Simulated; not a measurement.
Results at the PBE0-D4/def2-TZVP geometry: HOMO energy (PBE0/def2-TZVPP) -6.72 eV; HOMO energy (PBE/def2-TZVPP) -5.46 eV; size of the dipole moment (B3LYP/def2-TZVPP) 1.76 D.

Each molecule was computed in one conformer, which needn't be the lowest.

Q: Which molecule gave them?
A. `CN[SiH2][GaH2]`
B. `C/N=C\[SiH3]`
C. `C=C(C=S)CF`
D. `C/C(F)=C(/C)Cl`

A: C. The others give `C/C(F)=C(/C)Cl`: -6.81, -5.60, 0.33; `CN[SiH2][GaH2]`: -6.73, -5.41, 1.29; `C/N=C\[SiH3]`: -6.98, -5.60, 1.05.

B3LYP here is the variant with VWN-RPA as its local correlation; programs differ in this.

Wall times of runs on species here: PBE0-D4/def2-TZVP vibrational analysis (2 runs), 1.7 to 3.1 min each. They ran on 2 threads of AMD EPYC 7R13 or Arm Neoverse V1, plus one NVIDIA H100 GPU for one of the runs. Shared hosts and GPUs; development build.
